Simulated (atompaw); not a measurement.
# boron (B): PAW (atompaw) pseudisation with PBE, scalar-relativistic reference atom.

boron (B), PAW, made with atompaw 4.2.0.5 (PBE, scalar-relativistic). Core [He], reference 2s1.75 2p1.25. Waves: 2s (bound): rc 1.25 bohr; 2s channel at -0.2 Ry: rc 3.00 bohr; 2p (bound): rc 3.00 bohr; 2p channel at 0.05 Ry: rc 3.00 bohr. Local part: troulliermartins scheme with l = 2 at 0 Ry, radius 2.05 bohr. Core correction: smooth core density matched at 2.80 bohr. Augmentation charge: sinc compensation charge, radius 2.60 bohr; PAW radius 3.00 bohr; waves and projectors: custom rrkj gramschmidtortho.

All-electron outer shells of the reference configuration (PBE, scalar-relativistic, ld1.x):

| shell | level (eV) | outermost node (bohr) | outermost maximum (bohr) |
| --- | --- | --- | --- |
| 1s | -180.89 | – | 0.21 |
| 2s | -9.57 | 0.46 | 1.52 |
| 2p | -3.73 | – | 1.57 |

Q: Does this generation succeed?

A: No. atompaw 4.2.0.5 stopped with "atompaw: The overlap operator has at least one negative eigenvalue!": the overlap operator built from these waves and projectors is not positive definite.

Run time: the atompaw run behind this lasted 0.58 s of wall time on one thread (processor not recorded).
